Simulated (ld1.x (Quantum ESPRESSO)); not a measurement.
**What the settings do to the PAW potential of Np (Z = 93)**

Base potential:

ld1.x (Quantum ESPRESSO) 7.5 input, shortened:

```
&input
   title='Np', zed=93., rel=2, dft='PZ', iswitch=3,
   config='[Rn] 5f5 6d0 7s2 7p0', rel_dist='average'
 /
 &inputp
   pseudotype=3, lpaw=.true., tm=.true., lloc=-2, rcloc=1.80,
   nlcc=.true., new_core_ps=.true., rcore=2.00,
   which_augfun='BESSEL', rmatch_augfun=1.45
 /
8
6S  1  0   2.00   0.00  2.15  2.30  0.0
7S  2  0   2.00   0.00  2.15  2.30  0.0
6P  2  1   6.00   0.00  2.65  3.05  0.0
7P  3  1   0.00   0.00  2.65  3.05  0.0
6D  3  2   0.00   0.00  2.90  3.25  0.0
6D  3  2   0.00   0.55  2.90  3.25  0.0
5F  4  3   5.00   0.00  1.60  1.95  0.0
5F  4  3   0.00   0.25  1.60  1.95  0.0
 &test
   configts(1)='5f5 6s2 6p6 6d0 7s2 7p0'
 /
```

Open shells are filled in proportion to 2j + 1 (rel_dist='average').

Cutoffs, loose and tight: the cutoffs (Ry, on a coarse ladder) from which the occupation-weighted sum of valence levels, in a spherical-Bessel basis at the reference potential, stays within 10 and 1 mRy of its value at 400 Ry. They do not see the model core or the augmentation charge, which bear on the density cutoff. Test errors are all-electron minus pseudo excitation energies from the reference, over the configurations 5f4 6s2 6p6 6d1 7s2 7p0; 5f4 6s2 6p6 6d1 7s1 7p0; 5f4 6s2 6p6 6d1 7s0 7p0; 5f4 6s2 6p6 6d0 7s2 7p0; 5f3 6s2 6p6 6d1 7s2 7p0; 5f5 6s2 6p6 6d1 7s0 7p0; 5f4 6s2 6p6 6d1 7s1 7p1. A dash means not determined; rows that change the core or the reference have their own tests.

Cutoffs are not given where the Bessel-basis levels miss the radial ones by over 6 mRy, ghosts where they miss by over 20 mRy; a channel whose overlap is not positive is not tested.

| change | outcome | bound ghosts | largest test error (meV) |
| --- | --- | --- | --- |
| base | generated | not determined | test run stopped at test 1 of 7 (negative norm?) |
| all radii but the core radius scaled by about 0.76 (s 1.74, p 2.30, d 2.46, f 1.48 bohr, rcut 1.62/2.00/2.20/1.20); local potential all-electron potential smoothed inside 1.36 bohr (lloc = -2); augmentation BESSEL, radius 1.10 bohr | failed: find_q: problem finding q | – | – |
| all radii but the core radius scaled by about 1.09 (s 2.50, p 3.32, d 3.54, f 2.12 bohr, rcut 2.34/2.88/3.16/1.74); local potential all-electron potential smoothed inside 1.96 bohr (lloc = -2); augmentation BESSEL, radius 1.58 bohr | generated | not determined | test run stopped at test 1 of 7 (negative rho) |
| all radii but the core radius scaled by about 1.16 (s 2.68, p 3.54, d 3.78, f 2.26 bohr, rcut 2.50/3.08/3.38/1.86); local potential all-electron potential smoothed inside 2.10 bohr (lloc = -2); augmentation BESSEL, radius 1.68 bohr | generated | not determined | test run stopped at test 2 of 7 (negative rho), 1 before it not solved |
| all radii but the core radius scaled by about 1.25 (s 2.88, p 3.82, d 4.06, f 2.44 bohr, rcut 2.68/3.32/3.62/2.00); local potential all-electron potential smoothed inside 2.24 bohr (lloc = -2); augmentation BESSEL, radius 1.82 bohr | generated | not determined | test run stopped at test 1 of 7 (negative rho) |
| all radii but the core radius scaled by about 1.36 (s 3.14, p 4.16, d 4.44, f 2.66 bohr, rcut 2.94/3.62/3.96/2.18); local potential all-electron potential smoothed inside 2.46 bohr (lloc = -2); augmentation BESSEL, radius 1.98 bohr | generated | not determined | test run stopped at test 1 of 7 (negative rho) |

(1) What comes out with this change to the base: all radii but the core radius scaled by about 0.87 (s 2.00, p 2.66, d 2.84, f 1.70 bohr, rcut 1.88/2.30/2.52/1.40); local potential all-electron potential smoothed inside 1.56 bohr (lloc = -2); augmentation BESSEL, radius 1.26 bohr?

## Answers

(1) outcome: failed: new_paw_hamiltonian: negative rho. Cause: the spherical valence density built from the smooth waves and the augmentation charge turned negative at some radius.

Reading the sweep of the scale of all radii but the core radius (base = 1) (base included, trends over the rows without a ghost): The generation fails at 0.76, 0.87.

Cost: 7 timed runs behind this (2 unconverged or failed) lasted 0.88 to 6.1 s of wall time each (median 4.7 s), on one thread (processor not recorded).
